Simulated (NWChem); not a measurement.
Species: BNH₃F₃; SMILES of its parts FB(F)F.N

```xyz
8

B      0.0000     0.0000    -0.2327
F     -0.2829     1.3024    -0.5459
F     -0.9865    -0.8962    -0.5459
F      1.2694    -0.4062    -0.5459
N      0.0000     0.0000     1.4828
H      0.2428    -0.9243     1.8409
H     -0.9219     0.2519     1.8409
H      0.6791     0.6724     1.8409
```
Atoms are numbered in this order, from 1.

All runs: NWChem. Geometry: optimised at B3LYP/6-31G* (spherical d). Total energies compare along this basis series because the functional is fixed.

```tsv
level	basis functions	energy (Ha)	highest occupied level (eV)	orbital gap (eV)	dipole (D)
Hartree-Fock/cc-pVDZ	85	-379.4321	…	…	…
Hartree-Fock/aug-cc-pVDZ	142	-379.4602	-15.01	15.42	6.11
Hartree-Fock/cc-pVTZ	192	-379.5702	-14.99	17.61	6.14
```

Task: Fill in the missing entries.

Result: 
- Hartree-Fock/cc-pVDZ, highest occupied level (eV): -14.83
- Hartree-Fock/cc-pVDZ, orbital gap (eV): 18.42
- Hartree-Fock/cc-pVDZ, dipole (D): 6.28
